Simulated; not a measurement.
PBE against CCSD(T) for [BClH]+. Each level is taken at its own relaxed geometries (where no basis is named, def2-TZVP; correlated levels with the program's default frozen cores; DFT functionals carry a dispersion term only where D3 is named).

The structure compared is the lowest at CCSD(T) among those that both levels reach and that pass the checks made (modes over 15 cm⁻¹, clear bonding, no singlet with degenerate open orbitals and, where defined, T1 under 0.022 for singlets or 0.03 for open shells and <S²> within 0.1 of the pure value). Its geometry at CCSD(T):

```xyz
3

B     -0.1402    -0.0076    -0.0034
Cl     1.4535     0.0783     0.0358
H     -1.3132    -0.0707    -0.0323
```
Charge +1, spin multiplicity 1.

```
quantity                                              BLYP/6-31G*  HF/STO-3G  PBE  r2SCANh  B3LYP (VWN5)  CAM-B3LYP    MP2  CCSD(T)
----------------------------------------------------  -----------  ---------  ---  -------  ------------  ---------  -----  -------
mean B–H bond of the singlet (Å)                            1.182      1.180  [?]    1.172         1.171      1.171  1.172    1.175
mean Cl–B bond of the singlet (Å)                           1.611      1.651  [?]    1.590         1.593      1.585  1.592    1.596
highest mode of the singlet (cm⁻¹)                           2830       3234  [?]     2866          2855       2867   2893     2856
harmonic zero-point energy of the singlet (kcal/mol)         7.51       8.40  [?]     7.78          7.74       7.81   7.86     7.74
```

Problem. Estimate the withheld PBE values from the levels shown.

Solution. 
- mean B–H bond of the singlet (Å), PBE: 1.182
- mean Cl–B bond of the singlet (Å), PBE: 1.599
- highest mode of the singlet (cm⁻¹), PBE: 2786
- harmonic zero-point energy of the singlet (kcal/mol), PBE: 7.54

PBE − CCSD(T): mean B–H bond of the singlet (Å) +0.007; mean Cl–B bond of the singlet (Å) +0.002; highest mode of the singlet (cm⁻¹) -69; harmonic zero-point energy of the singlet (kcal/mol) -0.20.

Singlets are restricted at MP2, CCSD(T). Singlets are unrestricted at BLYP/6-31G*, HF/STO-3G, PBE, r2SCANh, B3LYP (VWN5), CAM-B3LYP. CCSD(T) started from a stationary point reached with r2SCANh/def2-TZVP; MP2 started from a stationary point reached with r2SCANh/def2-TZVP. Only some starts were tried; other isomers or loose complexes may lie lower. Multiplicity 3 is left out (T1 = 0.033 at CCSD(T)). Modes are matched by rank, not by symmetry. 

CCSD(T) is a level with limits of its own, so these are differences from it and not errors. Differences are taken before rounding.
Bonds are judged by distance (1.2 times the sum of covalent radii, 1.32 for bridging hydrogen, 1.5 where pieces are held stiffly; atoms across a flat four-ring of two O, N, S or halogen bridges, and doubly bridged s-block atoms, are not joined).
